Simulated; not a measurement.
Reaction (formal exchange of groups at the Si–C bond): `C[SiH](O)CF` + `O[Si](O)(O)S` → `C[SiH](O)[Si](O)(O)O` + `FCS`

Program: an electronic-structure code. Geometries: PBE0-D4/def2-TZVP. ΔE: electronic, gas phase. CCSD(T)/CBS adds triple-zeta CCSD(T) − MP2 to the extrapolated MP2 energy (def2 sets, frozen cores). DFT in def2-TZVPP. Each species was taken in one conformer, which may not be the lowest.

```csv
level,ΔE (eV)
ωB97X-V,1.11
SCS-MP2/def2-TZVPP,1.20
HF/CBS(def2),1.28
MP2/CBS(def2),1.23
```

(1) What does CCSD(T)/CBS give? (Estimate.)

Largest T1 diagnostic among the species: 0.012.

## Answers

(1) The calculation gave: +1.16 eV. The listed levels differ from it by -0.05, 0.04, 0.12, 0.07 eV.

From PBE to PBE0 (25 % exact exchange), in def2-TZVPP and without D4, ΔE moves by +0.10 eV. In def2-TZVPP, CCSD(T) changes the Hartree–Fock value by −0.12 eV (the triples alone add −0.03 eV) and MP2 changes it by −0.05 eV.

CCSD(T)/CBS has its own doubt, a few kJ/mol and more with outer-core shells, so smaller differences from it don't rank the levels.

Wall-clock times of runs on species here: PBE0-D4/def2-TZVP vibrational analysis (3 runs), 38 s to 3.1 min each. They ran on 2 to 4 threads of Arm Neoverse V1 or Intel Xeon Platinum 8259CL (where recorded). Some shared hosts; development build.
